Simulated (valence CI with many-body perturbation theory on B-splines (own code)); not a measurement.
# Th85+: E2, E3, M1, M2 decay

Calculated by valence CI with perturbative core correlation (CI+MBPT): three valence electrons over a frozen Dirac-Fock core [He], a basis of 11 s, 11 p, 9 d, 7 f, 5 g, 2 h, 1 i functions for each j, with the one-electron correlation potential Σ1 (screened to all orders), the two-electron term Σ2, the three-electron term Σ3, Breit, model QED; selected single and double excitations, second order for the rest (own B-spline code, finite nucleus).

The last digits are not significant, and no measured levels were compared; by estimate large intervals hold to a few tenths of a per cent, small ones and those within an open d or f shell to about a per cent.

Lines 1 to 46 of 46 in falling wavelength, among levels below 186380 × 10³ cm⁻¹, chosen from the decays that carry over 1 % of a level's rate. Wavelengths and rates use the calculated energies. Electric multipoles are in the length gauge, E1 and E2 with the static RPA response of the core. S is in atomic units (e²a₀⁴ for E2 and M2, e²a₀⁶ for E3), for M1 in squared Bohr magnetons. Weak lines are less certain than strong ones. Lines between different terms over intervals too small for the method are left out, as are lines whose strength nearly cancels. The highest levels of a list are the least certain.

Levels are named by their leading jj configuration (3d3/2^4 stands for four electrons in 3d with j = 3/2), which in mixed levels can hold well under half, so a name can repeat and another be missing. Letters in brackets count levels of one name in rising energy.

```
λ vac (Å)                          Upper                       Lower  Type   A (s⁻¹)  S (a.u.)
    3.485     (2s 2p1/2 2p3/2) J=3/2 [a]          (2s 2p1/2^2) J=1/2    M1  2.37e+11  1.49e+00
    3.443         (2s 2p1/2 2p3/2) J=5/2          (2s 2p1/2^2) J=1/2    E2  3.41e+09  8.83e-06
    3.413         (2s 2p3/2 3d5/2) J=9/2      (2s 2p1/2 3d5/2) J=7/2    M1  2.14e+11  3.16e+00
    3.378             (2s^2 2p3/2) J=3/2          (2s^2 2p1/2) J=1/2    M1  2.10e+11  1.20e+00
    3.108         (2s 2p1/2 2p3/2) J=5/2          (2s^2 2p1/2) J=1/2    M2  6.02e+08  9.36e-07
   0.9193     (2s 2p1/2 3p1/2) J=1/2 [a]  (2s 2p1/2 2p3/2) J=3/2 [a]    E2  7.66e+12  8.98e-06
   0.9174     (2s 2p3/2 3p1/2) J=3/2 [a]          (2s 2p3/2^2) J=5/2    E2  4.67e+12  1.08e-05
   0.9169             (2s^2 3p1/2) J=1/2          (2s^2 2p3/2) J=3/2    E2  9.76e+12  1.13e-05
   0.9169             (2s^2 3p1/2) J=1/2          (2s^2 2p3/2) J=3/2    M1  4.91e+11  2.81e-02
   0.8596         (2s 2p3/2 3p3/2) J=7/2          (2s 2p3/2^2) J=3/2    E2  3.67e+11  1.23e-06
   0.8510         (2s 2p3/2 3p3/2) J=7/2          (2s 2p3/2^2) J=5/2    E2  3.61e+12  1.15e-05
   0.8504         (2s 2p1/2 3p3/2) J=5/2      (2s 2p1/2 2p3/2) J=5/2    E2  2.70e+12  6.44e-06
   0.8501     (2s 2p3/2 3p3/2) J=1/2 [b]          (2s 2p3/2^2) J=3/2    E2  6.31e+12  5.01e-06
   0.8498     (2s 2p1/2 3p3/2) J=3/2 [a]  (2s 2p1/2 2p3/2) J=3/2 [a]    E2  3.75e+12  5.93e-06
   0.8489             (2s^2 3p3/2) J=3/2          (2s^2 2p3/2) J=3/2    E2  5.11e+12  8.05e-06
   0.8418     (2s 2p3/2 3p3/2) J=1/2 [b]          (2s 2p3/2^2) J=5/2    E2  1.92e+12  1.45e-06
   0.8318         (2s 2p3/2 3d5/2) J=9/2          (2s 2p3/2^2) J=5/2    M2  4.25e+11  1.51e-06
   0.8318         (2s 2p3/2 3d5/2) J=9/2          (2s 2p3/2^2) J=5/2    E3  2.73e+10  2.39e-07
   0.6819         (2s 2p1/2 3p3/2) J=5/2          (2s 2p1/2^2) J=1/2    E2  4.33e+12  3.42e-06
   0.6807         (2s 2p3/2 3p3/2) J=7/2      (2s 2p1/2 2p3/2) J=5/2    E2  2.52e+12  2.63e-06
   0.6807         (2s 2p3/2 3p3/2) J=7/2      (2s 2p1/2 2p3/2) J=5/2    M1  2.30e+11  2.15e-02
   0.6791         (2s 2p3/2 3p3/2) J=7/2  (2s 2p1/2 2p3/2) J=3/2 [a]    E2  4.22e+12  4.35e-06
   0.6785     (2s 2p3/2 3p3/2) J=1/2 [b]  (2s 2p1/2 2p3/2) J=3/2 [b]    E2  5.84e+12  1.50e-06
   0.6784             (2s^2 3p3/2) J=3/2          (2s^2 2p1/2) J=1/2    E2  6.56e+12  3.36e-06
   0.6684         (2s 2p3/2 3d5/2) J=9/2      (2s 2p1/2 2p3/2) J=5/2    M2  2.26e+11  2.69e-07
   0.6684         (2s 2p3/2 3d5/2) J=9/2      (2s 2p1/2 2p3/2) J=5/2    E3  3.12e+10  5.90e-08
   0.6673  (2p1/2 2p3/2 3d3/2) J=5/2 [a]      (2s 2p1/2 2p3/2) J=1/2    E2  1.20e+13  8.52e-06
   0.6668         (2s 2p3/2 3d5/2) J=9/2  (2s 2p1/2 2p3/2) J=3/2 [a]    E3  6.53e+10  1.22e-07
   0.6667      (2p1/2 2p3/2 3d3/2) J=7/2  (2s 2p1/2 2p3/2) J=3/2 [b]    E2  1.98e+13  1.86e-05
   0.6655         (2s 2p1/2 3d3/2) J=5/2          (2s^2 2p1/2) J=1/2    E2  2.82e+13  1.97e-05
   0.6648          (2p1/2^2 3d3/2) J=3/2          (2s 2p1/2^2) J=1/2    E2  3.97e+13  1.84e-05
   0.6637  (2p1/2 2p3/2 3d3/2) J=5/2 [a]      (2s 2p1/2 2p3/2) J=5/2    E2  9.67e+12  6.67e-06
   0.6631      (2p1/2 2p3/2 3d3/2) J=7/2      (2s 2p1/2 2p3/2) J=5/2    E2  1.66e+13  1.52e-05
   0.6621  (2p1/2 2p3/2 3d3/2) J=5/2 [a]  (2s 2p1/2 2p3/2) J=3/2 [a]    E2  1.68e+13  1.15e-05
   0.6621  (2p1/2 2p3/2 3d3/2) J=3/2 [a]  (2s 2p1/2 2p3/2) J=3/2 [a]    E2  2.85e+13  1.29e-05
   0.6617  (2p1/2 2p3/2 3d3/2) J=1/2 [a]  (2s 2p1/2 2p3/2) J=3/2 [a]    E2  3.62e+13  8.21e-06
   0.6616      (2p1/2 2p3/2 3d3/2) J=7/2  (2s 2p1/2 2p3/2) J=3/2 [a]    E2  3.56e+12  3.22e-06
   0.6555     (2s 2p3/2 3d5/2) J=3/2 [a]          (2s^2 2p3/2) J=3/2    E2  4.37e+13  1.89e-05
   0.6553         (2s 2p1/2 3d5/2) J=3/2          (2s^2 2p1/2) J=1/2    E2  4.95e+13  2.14e-05
   0.6552     (2s 2p1/2 3d5/2) J=5/2 [b]          (2s^2 2p1/2) J=1/2    E2  4.23e+13  2.74e-05
   0.6550          (2p1/2^2 3d5/2) J=5/2          (2s 2p1/2^2) J=1/2    E2  3.97e+13  2.57e-05
   0.6545  (2p1/2 2p3/2 3d5/2) J=7/2 [a]      (2s 2p1/2 2p3/2) J=5/2    E2  2.38e+12  2.04e-06
   0.6543         (2s 2p3/2 3d5/2) J=1/2          (2s^2 2p3/2) J=3/2    E2  3.74e+13  8.00e-06
   0.6539      (2p1/2 2p3/2 3d5/2) J=9/2      (2s 2p1/2 2p3/2) J=5/2    E2  4.27e+13  4.56e-05
   0.6530  (2p1/2 2p3/2 3d5/2) J=7/2 [a]  (2s 2p1/2 2p3/2) J=3/2 [a]    E2  3.87e+13  3.28e-05
   0.6523     (2s 2p3/2 3d5/2) J=7/2 [b]          (2s^2 2p3/2) J=3/2    E2  3.08e+13  2.60e-05
```

Timing: the calculation behind this took 96 s (wall time) on one thread of Arm Neoverse V2. The host was shared, so the time is rough.
